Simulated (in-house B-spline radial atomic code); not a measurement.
Orbital energies and mean radii along the 85-electron series, configuration [Xe] 4f14 5d10 5f5 6s2. The effective charge is n√(-2ε), a non-relativistic measure. Computed with a radial B-spline atomic code at the basis-set limit: non-relativistic Hartree-Fock, average of the configuration, point nuclei.

For ions that NIST doesn't list, the configuration is carried over from the isoelectronic series.

This level leaves out relativity, spin-orbit splitting included, which matters for heavy ions.

```
  ion    Z  energy of 5f (Eh)  mean radius of 5f (bohr)  energy of 5s (Eh)  mean radius of 5s (bohr)  effective charge of 5f
Ds25+  110            -24.423                   0.62153             -40.53                   0.55087                  34.945
Rg26+  111                  ?                         ?                  ?                         ?                       ?
Cn27+  112            -27.683                   0.59408            -44.521                   0.53457                  37.204
Fl29+  114            -31.113                   0.56927             -48.68                   0.51921                  39.442
Mc30+  115            -32.892                   0.55772            -50.822                   0.51187                  40.554
Lv31+  116                  ?                         ?                  ?                         ?                       ?
Ts32+  117            -36.577                   0.53613            -55.232                    0.4978                  42.765
Og33+  118            -38.483                   0.52602              -57.5                   0.49106                  43.865
```

(1) Fill in the row of Rg26+.

(2) Fill in the row of Lv31+.

(3) How does the screening of 5f change?

Results:

(1) energy of 5f (Eh): -26.032; mean radius of 5f (bohr): 0.60745; energy of 5s (Eh): -42.504; mean radius of 5s (bohr): 0.5426; effective charge of 5f: 36.077.

(2) energy of 5f (Eh): -34.714; mean radius of 5f (bohr): 0.54668; energy of 5s (Eh): -53.006; mean radius of 5s (bohr): 0.50473; effective charge of 5f: 41.662.

(3) Z less the effective charge goes from 75.05 at Z = 110 to 74.14 at Z = 118.

Time and hardware: 8 timed runs behind this took 0.07 to 0.13 s of wall time each (median 0.08 s), on one thread (processor not recorded).
